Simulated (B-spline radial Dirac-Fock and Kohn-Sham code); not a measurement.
**Form factor and incoherent scattering function of Cm**

System: atomic curium in the configuration 1s2 2s2 2p6 3s2 3p6 3d10 4s2 4p6 4d10 4f14 5s2 5p6 5d10 5f9 6s2 6p6 6d1 (an excited configuration).

The run's input, task.json:

```json
{"items": [{
  "Z": 96,
  "q": 0,
  "cfg": [[1, 0, 2], [2, 0, 2], [2, 1, 6], [3, 0, 2], [3, 1, 6], [3, 2, 10], [4, 0, 2], [4, 1, 6], [4, 2, 10], [4, 3, 14], [5, 0, 2], [5, 1, 6], [5, 2, 10], [5, 3, 9], [6, 0, 2], [6, 1, 6], [6, 2, 1]],
  "A": 247,
  "rrms": 5.8153,
  "do": ["scatter"],
  "s": [0.0, 0.05, 0.1, 0.15, 0.2, 0.25, 0.3, 0.35, 0.4, 0.45, 0.5, 0.6, 0.7, 0.8, 0.9, 1.0, 1.1, 1.2, 1.4, 1.6, 1.8, 2.0, 2.5, 3.0, 3.5, 4.0, 5.0, 6.0],
  "pz": [0, 0.1, 0.14, 0.2, 0.29, 0.41, 0.59, 0.84, 1.2, 1.7, 2.4, 3.5, 4.9, 7.0, 10.0, 14.0, 20.0, 29.0, 41.0, 59.0, 84.0],
  "hv_scatter": [1000, 2000, 5000, 30000, 50000, 100000, 500000, 1000000]
}]}
```

Command: `python xray_run.py task.json out`

These are calculated numbers from a radial atomic solver; the model is relativistic Hartree-Fock (Dirac-Fock) wave functions, averaged over the configuration. f₀ is the Fourier transform of the spherical electron density, S the Waller-Hartree incoherent function, and s = sin θ/λ. The electron scattering factor follows from the Mott-Bethe formula f_e = 0.023934 Å⁻¹·(Z − f₀)/s².

| s (Å⁻¹) | f₀ | S | f_e (Å) |
| --- | --- | --- | --- |
| 0 | 96.000 | 0.000 | – |
| 0.05 | 94.180 | 2.234 | 17.424 |
| 0.1 | 90.818 | 5.517 | 12.402 |
| 0.15 | 86.466 | 9.100 | 10.142 |
| 0.2 | 81.603 | 12.340 | 8.614 |
| 0.25 | 76.733 | 15.241 | 7.378 |
| 0.3 | 72.147 | 17.970 | 6.343 |
| 0.35 | 67.966 | 20.582 | 5.477 |
| 0.4 | 64.201 | 23.052 | 4.757 |
| 0.45 | 60.813 | 25.368 | 4.159 |
| 0.5 | 57.746 | 27.544 | 3.662 |
| 0.6 | 52.380 | 31.582 | 2.900 |
| 0.7 | 47.808 | 35.300 | 2.354 |
| 0.8 | 43.864 | 38.735 | 1.950 |
| 0.9 | 40.436 | 41.920 | 1.642 |
| 1 | 37.428 | 44.872 | 1.402 |
| 1.1 | 34.754 | 47.577 | 1.211 |
| 1.2 | 32.338 | 50.017 | 1.058 |
| 1.4 | 28.083 | 54.135 | 0.829 |
| 1.6 | 24.451 | 57.493 | 0.669 |
| 1.8 | 21.410 | 60.410 | 0.551 |
| 2 | 18.965 | 63.066 | 0.461 |
| 2.5 | 15.044 | 68.927 | 0.310 |
| 3 | 12.874 | 73.726 | 0.221 |
| 3.5 | 11.167 | 77.406 | 0.166 |
| 4 | 9.551 | 80.169 | 0.129 |
| 5 | 6.944 | 84.047 | 0.085 |
| 6 | 5.478 | 86.729 | 0.060 |

f₀ starts at the number of electrons, 96, and has fallen to half at s ≈ 0.70 Å⁻¹. The sum of ⟨r²⟩ over the electrons is 133.3 bohr². It fixes the forward electron scattering factor, f_e(0) = (a₀/3)Σ⟨r²⟩ = 23.512 Å.
